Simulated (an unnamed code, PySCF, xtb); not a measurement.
Reaction R1 + R2 → P1, each structure at its B3LYP-D3(BJ)/def2-TZVP stationary point, reached from a drawn start (curvature not checked).
R1, MoO3 (SMILES [O]=[Mo](=[O])=[O]) (charge 0, multiplicity 1):
```xyz
4

O     -0.6609     1.4754    -0.1443
Mo    -0.0058    -0.0002     0.4066
O      1.6109    -0.1635    -0.1127
O     -0.9442    -1.3117    -0.1497
```
R2: ClNa (SMILES [Na][Cl]), charge 0, multiplicity 1.
P1, ClMoNaO3 (SMILES [Na+].[O]=[Mo](=[O])([O-])[Cl]) (charge 0, multiplicity 1, Z-matrix in Å and degrees):
```
Mo
O 1 1.7001
O 1 1.7486 2 110.50
O 1 1.7486 2 110.50 3 -111.42
Na 3 2.2614 1 92.54 2 -116.70
Cl 1 2.3010 2 111.70 3 124.29
```

| level | reaction energy (kJ/mol) |
|---|---|
| GFN1-xTB | -289.5 |
| GFN2-xTB | -480.2 |
| HF/def2-SVPD | -361.0 |
| HF/def2-TZVPPD | -365.7 |
| HF/def2-QZVPPD | -368.8 |
| SVWN5/def2-TZVPPD | -396.9 |
| PBE/def2-TZVPPD | -344.4 |
| PBE-D4/def2-TZVPPD | -353.7 |
| BLYP/def2-TZVPPD | -327.1 |
| BLYP-D3(BJ)/def2-TZVPPD | -348.8 |
| BLYP-D4/def2-TZVPPD | -346.0 |
| revPBE/def2-TZVPPD | -320.6 |
| revPBE-D3(BJ)/def2-TZVPPD | -339.4 |
| revPBE-D4/def2-TZVPPD | -340.9 |
| r2SCAN/def2-TZVPPD | -372.2 |
| r2SCAN-D3(BJ)/def2-TZVPPD | -374.8 |
| r2SCAN-D4/def2-TZVPPD | -374.4 |
| B97M-V/def2-TZVPPD | -366.7 |
| B3LYP/def2-TZVPPD | -347.2 |
| B3LYP-D4/def2-TZVPPD | -362.2 |
| PBE0/def2-TZVPPD | -361.3 |
| PBE0-D3(BJ)/def2-TZVPPD | -370.2 |
| PBE0-D4/def2-TZVPPD | -369.4 |
| BHLYP-D3(BJ)/def2-TZVPPD | -386.9 |
| BHLYP-D4/def2-TZVPPD | -382.5 |
| M06-2X/def2-TZVPPD | -374.6 |
| CAM-B3LYP/def2-TZVPPD | -364.8 |
| CAM-B3LYP-D3(BJ)/def2-TZVPPD | -375.1 |
| CAM-B3LYP-D4/def2-TZVPPD | -373.4 |
| wB97X-V/def2-TZVPPD | -370.5 |
| wB97M-V/def2-TZVPPD | -368.2 |
| MP2/def2-SVPD | -322.7 |
| MP2/def2-TZVPPD | -332.7 |
| MP2/def2-QZVPPD | -335.5 |
| SCS-MP2/def2-TZVPPD | -329.1 |
| SCS-MP2/def2-QZVPPD | -331.8 |
| CCSD/def2-SVPD | -347.1 |
| CCSD/def2-TZVPPD | -355.5 |
| CCSD(T)/def2-SVPD | -343.2 |
| CCSD(T)/def2-TZVPPD | -350.5 |

P less R. No zero-point or thermal terms; no spin–orbit coupling. One arrangement of each flexible species, with no search for the lowest. No counterpoise correction.

Frozen-core correlation throughout.

The values were computed with the unnamed code (Gaussian orbitals); PySCF for M06-2X and the D3/D4 terms; xtb for the GFN methods. No computed number here is a measurement. Elements past Kr take the def2 small-core potentials, without spin–orbit coupling.

The unnamed code is a quantum-chemistry and plane-wave program.
